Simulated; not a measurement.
Series: Si29H36 with surface Si-H replaced by Si-CH3. Isolated molecules, 0 K electronic values unless said otherwise. Each species was relaxed from one start; no search for lower structures was made at this level. All members: neutral, multiplicity 1. Level: PBE-D3(BJ)/def2-SVP.  The ionisation energy is E(N − 1 electrons) − E(N electrons) at the parent's geometry.

```csv
species,k (number of CH3 groups),vertical ionisation energy (Delta-SCF) (eV)
Si29H36 nanodot,0,7.55
"Si29H35(CH3)1 nanodot, groups spread as far apart as possible",1,7.49
"Si29H34(CH3)2 nanodot, groups spread as far apart as possible",2,7.44
"Si29H32(CH3)4 nanodot, groups spread as far apart as possible",4,7.33
"Si29H30(CH3)6 nanodot, groups spread as far apart as possible",6,7.24
"Si29H27(CH3)9 nanodot, groups spread as far apart as possible",9,withheld
```

### Question
Fit vertical ionisation energy (Delta-SCF) = a + b·x to the 5 complete rows by least squares, with x = k, the number of CH3 groups. Give a, b and the rms residual, and predict the withheld value.

### Answer
Means of the 5 rows: x̄ = 2.6, ȳ = 7.41 eV. Σ(x − x̄)² = 23.2 and Σ(x − x̄)(y − ȳ) = -1.2, so b = -0.052 and a = ȳ − b·x̄ = 7.545 eV. The rms residual is 0.005 eV. At x = 9 the line gives 7.08 eV, outside the range of the fitted rows. The run for Si29H27(CH3)9 nanodot, groups spread as far apart as possible gave 7.12 eV, so the line is off by 0.04 eV, more than twice the rms residual.

Codes: unnamed code.
